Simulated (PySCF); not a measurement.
# Effect of structural changes

Method used: PySCF, GIAO KT3/def2-SVP (def2-TZVP on Fe) magnetisability, rotational g tensor and spin-rotation constants, non-relativistic, gas phase. Geometry: GFN2-xTB.

Each molecule in one low-energy conformer.

**Question.** How does the isotropic susceptibility change along this series?
- C#[N]->[Fe](<-[C-]#[O+])(<-[C-]#[O+])(<-[C-]#[O+])<-[C-]#[O+] (one ligand: CO to NCH)
- CC(C)=[O]->[Fe](<-[C-]#[O+])(<-[C-]#[O+])(<-[C-]#[O+])<-[C-]#[O+] (one ligand: CO to OCMe2)
- [O+]#[C-]->[Fe]1(<-[C-]#[O+])(<-[C-]#[O+])(<-[C-]#[O+])<-[CH2]=[CH2]->1 (one ligand: CO to C2H4)
- N#[N]->[Fe](<-[C-]#[O+])(<-[C-]#[O+])(<-[C-]#[O+])<-[C-]#[O+] (one ligand: CO to N2)
- C[P](C)(C)->[Fe](<-[C-]#[O+])(<-[C-]#[O+])(<-[C-]#[O+])<-[C-]#[O+] (one ligand: CO to PMe3)

**Answer.** 
| molecule | χ, cgs (10⁻⁶ cm³/mol) | magnetisability anisotropy (10⁻³⁰ J/T²) |
| --- | --- | --- |
| C#[N]->[Fe](<-[C-]#[O+])(<-[C-]#[O+])(<-[C-]#[O+])<-[C-]#[O+] | -70.1 | 194 |
| CC(C)=[O]->[Fe](<-[C-]#[O+])(<-[C-]#[O+])(<-[C-]#[O+])<-[C-]#[O+] | -82.4 | 266 |
| [O+]#[C-]->[Fe]1(<-[C-]#[O+])(<-[C-]#[O+])(<-[C-]#[O+])<-[CH2]=[CH2]->1 | -87.1 | 302 |
| N#[N]->[Fe](<-[C-]#[O+])(<-[C-]#[O+])(<-[C-]#[O+])<-[C-]#[O+] | -68.2 | 166 |
| C[P](C)(C)->[Fe](<-[C-]#[O+])(<-[C-]#[O+])(<-[C-]#[O+])<-[C-]#[O+] | -123.5 | 131 |

The isotropic susceptibility is lowest for C[P](C)(C)->[Fe](<-[C-]#[O+])(<-[C-]#[O+])(<-[C-]#[O+])<-[C-]#[O+] and highest for N#[N]->[Fe](<-[C-]#[O+])(<-[C-]#[O+])(<-[C-]#[O+])<-[C-]#[O+].

Time and hardware: 5 timed runs behind this (inputs of 11 to 22 atoms) needed 68 s to 15 min of wall time each (median 5.4 min), on one thread of various Arm Neoverse and Intel Xeon processors. The hosts were shared with other jobs, which can slow a run.
